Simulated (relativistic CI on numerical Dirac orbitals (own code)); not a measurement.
# Inner-shell lines of Sr XV

Computed by Dirac-Coulomb-Breit CI, KLI orbitals optimised for each configuration, model QED (radiative potential, 1s self-energy scaled to tabulated hydrogen-like ionisation energies), valence Slater integrals scaled by 0.85 (own radial code, finite nucleus).

Configuration list (outside the closed core 2s2 2p6 3s2 3p6): 1s2 3d6, 1s 3d6 4p. Levels of other configurations are missing.

The table holds the strongest lines. The upper levels have an inner-shell vacancy. Auger decay, open to those above the ionisation limit, is not computed, and radiative decays to configurations outside the model are missing too. Absolute energies can be off by a few tenths of a per cent, so close lines can change order. LS names give the leading component, which can be well under half, for lower levels too. Brackets number the levels in order of energy.

| λ (Å) | Upper | Lower | A (s⁻¹) | gA (s⁻¹) |
| --- | --- | --- | --- | --- |
| 0.763578 | 1s 3d6 4p 5D°_4 [38] | 1s2 3d6 5D_4 [1] | 3.17e+13 | 2.85e+14 |
| 0.763573 | 1s 3d6 4p 5H°_7 [84] | 1s2 3d6 3H_6 [7] | 1.78e+13 | 2.67e+14 |
| 0.763548 | 1s 3d6 4p 3K°_7 [157] | 1s2 3d6 1I_6 [18] | 2.25e+13 | 3.38e+14 |
| 0.763405 | 1s 3d6 4p 5F°_5 [56] | 1s2 3d6 5D_4 [1] | 4.91e+13 | 5.40e+14 |
| 0.763392 | 1s 3d6 4p 3I°_7 [142] | 1s2 3d6 3H_6 [7] | 6.03e+13 | 9.04e+14 |
| 0.763382 | 1s 3d6 4p 3K°_7 [237] | 1s2 3d6 1I_6 [18] | 2.42e+13 | 3.64e+14 |
| 0.763378 | 1s 3d6 4p 3I°_6 [153] | 1s2 3d6 3H_5 [8] | 2.63e+13 | 3.42e+14 |
| 0.763374 | 1s 3d6 4p 3G°_5 [335] | 1s2 3d6 3F_4 [28] | 4.23e+13 | 4.65e+14 |
| 0.763373 | 1s 3d6 4p 3G°_5 [144] | 1s2 3d6 3H_4 [6] | 3.41e+13 | 3.75e+14 |
| 0.763372 | 1s 3d6 4p 3H°_6 [209] | 1s2 3d6 3G_5 [13] | 3.44e+13 | 4.48e+14 |
| 0.76337 | 1s 3d6 4p 5D°_4 [59] | 1s2 3d6 5D_4 [1] | 2.53e+13 | 2.28e+14 |
| 0.763368 | 1s 3d6 4p 3H°_6 [159] | 1s2 3d6 3H_5 [8] | 2.06e+13 | 2.67e+14 |
| 0.763362 | 1s 3d6 4p 3I°_7 [248] | 1s2 3d6 1I_6 [18] | 3.38e+13 | 5.07e+14 |
| 0.76336 | 1s 3d6 4p 5F°_4 [68] | 1s2 3d6 5D_3 [2] | 3.01e+13 | 2.71e+14 |
| 0.763357 | 1s 3d6 4p 3H°_6 [159] | 1s2 3d6 3H_6 [7] | 2.10e+13 | 2.73e+14 |
| 0.763356 | 1s 3d6 4p 3I°_5 [193] | 1s2 3d6 3H_4 [11] | 3.18e+13 | 3.49e+14 |
| 0.763354 | 1s 3d6 4p 3G°_4 [353] | 1s2 3d6 3F_3 [30] | 3.64e+13 | 3.28e+14 |
| 0.763351 | 1s 3d6 4p 3H°_6 [220] | 1s2 3d6 3G_5 [13] | 2.13e+13 | 2.78e+14 |
| 0.763344 | 1s 3d6 4p 1G°_4 [283] | 1s2 3d6 1G_4 [22] | 4.45e+13 | 4.00e+14 |
| 0.763343 | 1s 3d6 4p 3F°_4 [273] | 1s2 3d6 3D_3 [20] | 3.87e+13 | 3.48e+14 |
| 0.763341 | 1s 3d6 4p 3H°_5 [233] | 1s2 3d6 3G_4 [16] | 2.25e+13 | 2.48e+14 |
| 0.76334 | 1s 3d6 4p 3G°_3 [207] | 1s2 3d6 3F_2 [12] | 3.20e+13 | 2.24e+14 |
| 0.763338 | 1s 3d6 4p 1H°_5 [284] | 1s2 3d6 1G_4 [22] | 5.85e+13 | 6.43e+14 |
| 0.763333 | 1s 3d6 4p 1H°_5 [262] | 1s2 3d6 1I_6 [18] | 3.37e+13 | 3.70e+14 |
| 0.763327 | 1s 3d6 4p 1H°_5 [374] | 1s2 3d6 1G_4 [32] | 5.47e+13 | 6.01e+14 |
| 0.763322 | 1s 3d6 4p 3H°_6 [268] | 1s2 3d6 1I_6 [18] | 2.09e+13 | 2.72e+14 |
| 0.763322 | 1s 3d6 4p 1F°_3 [310] | 1s2 3d6 1D_2 [24] | 3.45e+13 | 2.42e+14 |
| 0.763317 | 1s 3d6 4p 1I°_6 [272] | 1s2 3d6 1I_6 [18] | 4.47e+13 | 5.81e+14 |
| 0.763314 | 1s 3d6 4p 1F°_3 [320] | 1s2 3d6 1F_3 [25] | 3.18e+13 | 2.22e+14 |
| 0.763312 | 1s 3d6 4p 3G°_3 [354] | 1s2 3d6 3F_2 [29] | 3.16e+13 | 2.21e+14 |
| 0.763311 | 1s 3d6 4p 1F°_3 [288] | 1s2 3d6 1G_4 [22] | 3.03e+13 | 2.12e+14 |
| 0.763293 | 1s 3d6 4p 1G°_4 [377] | 1s2 3d6 1G_4 [32] | 5.57e+13 | 5.01e+14 |
| 0.76328 | 1s 3d6 4p 1F°_3 [390] | 1s2 3d6 1D_2 [33] | 5.74e+13 | 4.02e+14 |
| 0.763277 | 1s 3d6 4p 3F°_4 [359] | 1s2 3d6 3F_4 [28] | 5.17e+13 | 4.66e+14 |
| 0.763267 | 1s 3d6 4p 3P°_2 [375] | 1s2 3d6 3P_2 [31] | 5.23e+13 | 2.62e+14 |

Timing: the calculation behind this took 0.53 s on one thread (processor not recorded).
